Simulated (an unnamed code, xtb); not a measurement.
## CH4AlClSi: 7 structures ranked

7 gas-phase structures of CH4AlClSi, found in a search over its isomers (lower ones may exist). Each was relaxed with GFN2-xTB; where two conformers were screened, the lower at r2SCAN-D4/def2-SVP is listed:

A. `C=[SiH][AlH][Cl]`, a singlet
B. `[Cl][Al]1[CH2][SiH2]1`, a singlet
C. a singlet given by its coordinates
D. `[CH3][Al]([SiH])[Cl]`, a singlet
E. a singlet given by its coordinates
F. `C[Si][AlH][Cl]`, a singlet
G. `[SiH2]=[CH][AlH][Cl]`, a singlet

E (Å):

```xyz
8

C     0.1685    0.8289   -1.2978
Al   -0.3125    0.3056    1.9512
Cl    0.1860   -0.8148    3.6076
Si   -0.8036    1.7341    0.1171
H    -0.1102   -0.2172   -1.3986
H    -0.0187    1.3082   -2.2558
H    -2.1481    1.0010   -0.0369
H     1.2413    0.8747   -1.1194
```

Close contacts (Å): C1–Si4 1.94, Al2–Cl3 2.06, Al2–Si4 2.38, C1–H5 1.09, C1–H6 1.09, C1–H8 1.09, Si4–H7 1.54.

C (Å):

```xyz
8

C    -2.0004   -1.5344   -0.4540
Al   -0.3137   -0.7526   -1.3417
Cl    0.5318   -1.6096   -2.9727
Si   -2.5942    0.1174   -1.1573
H    -3.2891    0.8148   -0.0335
H    -2.2486   -1.8102    0.5680
H    -2.2487   -2.3710   -1.1150
H     0.6946    0.0979   -0.5226
```

Close contacts (Å): C1–Al2 2.06, C1–Si4 1.89, Al2–Cl3 2.03, Al2–Si4 2.45, C1–H6 1.09, C1–H7 1.09, Al2–H8 1.55, Si4–H5 1.49.

Q: Which do you expect lowest at r2SCAN-D4/def2-SVP, and how would the others follow?

A: Calculated order at r2SCAN-D4/def2-SVP: G (0.0), B (3.3), E (18.2), A (24.0), D (48.5), C (58.2), F (76.1) kJ/mol. Less than 1 kcal/mol parts G and B, so the order within that pair means little.

Energies above the lowest of each column, in kJ/mol; the last columns are at PBE0-D3(BJ)/def2-SVP geometries and were run for some of them only (a dash: not run or not comparable):

| structure | GFN2-xTB | HF/STO-3G | r2SCAN-D4/def2-SVP | PBE0-D3(BJ)/def2-SVP | CCSD(T)/def2-SVP + ΔMP2/def2-TZVPP |
| --- | --- | --- | --- | --- | --- |
| G | 12.4 | 77.7 | 0.0 | 0.0 | 0.0 |
| B | 68.5 | 93.6 | 3.3 | 0.2 | 22.0 |
| E | 40.8 | 36.9 | 18.2 | 1.1 | 18.5 |
| A | 41.8 | 95.0 | 24.0 | 19.4 | 22.2 |
| D | 35.6 | 0.0 | 48.5 | – | – |
| C | 0.0 | 71.5 | 58.2 | – | – |
| F | 2.9 | 13.6 | 76.1 | – | – |

CCSD(T)/def2-SVP + ΔMP2/def2-TZVPP puts G lowest of those it was run on; GFN2-xTB picks C, HF/STO-3G picks D. CCSD(T)/def2-SVP + ΔMP2/def2-TZVPP orders those it was run on as G (0.0), E (18.5), B (22.0), A (22.2) kJ/mol. Less than 1 kcal/mol parts E and B; B and A, so the order within those pairs means little. Flexible structures stand in one conformer each, not always the lowest. Frequencies (PBE0-D3(BJ)/def2-SVP) were run for A, B, E, G alone. ΔMP2 is the change of the MP2 energy from the smaller to the larger basis.

Over these structures GFN2-xTB departs from r2SCAN-D4/def2-SVP by 38.0 kJ/mol on average once a common shift is removed. The r2SCAN-D4/def2-SVP energy: about 6 s on a shared host (unnamed code).

Hardware used for the timed runs behind this: one thread of AMD EPYC (Zen 3). The machines were shared, and the unnamed code was a development build.
